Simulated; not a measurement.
Bh I, configuration [Rn] 5f14 6d4 7s2 7p1 (not the ground configuration). Calculated with a radial shooting solver on a logarithmic mesh with Libxc functionals: Dirac Kohn-Sham, PBEsol, spin-unpolarised, spherical densities, point nucleus; open shells fill j = l - 1/2 first.

Normalised radial functions P(r) = r R(r) (large component), r in bohr:

r,6d3/2
0.002498,0.0004
0.004102,0.0012
0.006791,0.0036
0.01115,0.0110
0.01846,0.0322
0.03031,0.0807
0.05018,0.1553
0.08306,0.1578
0.1364,-0.0631
0.2258,-0.2340
0.3708,0.1651
0.6137,0.2792
1.008,-0.4312
1.668,-0.7731
2.762,-0.4780
4.535,-0.1452
7.507,-0.0172
12.33,-0.0005

6d3/2: eigenvalue -6.762 eV, 3 radial nodes at r = 0.123, 0.318, 0.766 bohr, <r> = 2.05 bohr, 90 % of the charge inside 3.17 bohr.

Timing: the calculation behind this took 0.23 s (wall time) on one thread (processor not recorded).
